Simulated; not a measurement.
Species: Sm. Configuration: [Xe] 4f6 6s2 (the NIST ground configuration).

Calculated with a radial shooting solver on a logarithmic mesh with Libxc functionals: scalar-relativistic Kohn-Sham, PBE, spin-unpolarised, spherical densities, point nucleus.

Energy parts (eV):
total: -283738.91
kinetic: 303322.74
electron-nucleus: -690760.58
Hartree: 110100.31
exchange-correlation: -6401.38

Orbitals (lengths in bohr, moments of r in powers of bohr; <r^-3> diverges for s and p1/2; r(max) is where P^2 peaks):
| orbital | occ. | eigenvalue (eV) | r(max) | <r^-3> | <r> |
|---|---|---|---|---|---|
| 1s | 2 | -46680.25 | 0.01449 | - | 0.02274 |
| 2s | 2 | -7627.963 | 0.08214 | - | 0.09700 |
| 2p | 6 | -6803.984 | 0.06635 | 10170 | 0.08547 |
| 3s | 2 | -1671.257 | 0.2336 | - | 0.2549 |
| 3p | 6 | -1413.717 | 0.2290 | 2102 | 0.2533 |
| 3d | 10 | -1065.243 | 0.1877 | 285.4 | 0.2310 |
| 4s | 2 | -332.0869 | 0.5393 | - | 0.5791 |
| 4p | 6 | -247.4707 | 0.5629 | 462.6 | 0.6132 |
| 4d | 10 | -128.8002 | 0.5873 | 52.07 | 0.6707 |
| 4f | 6 | -2.4716 | 0.6134 | 6.129 | 1.020 |
| 5s | 2 | -43.2704 | 1.261 | - | 1.410 |
| 5p | 6 | -23.2318 | 1.434 | 60.48 | 1.661 |
| 5d | 0 | -1.6827 | 2.175 | 1.965 | 3.347 |
| 6s | 2 | -3.5829 | 3.678 | - | 4.320 |
| 6p | 0 | -1.2084 | 4.950 | 3.152 | 6.065 |

The highest occupied level is 4f at -2.472 eV. The density falls to 0.001 e/bohr^3 at r = 5.28 bohr. Summed over all electrons, <r^2> = 84.46 bohr^2, which gives a Langevin (diamagnetic) susceptibility term of -66.9 x 10^-6 cm^3/mol.

The calculation behind this took 0.21 s on one thread (processor not recorded).
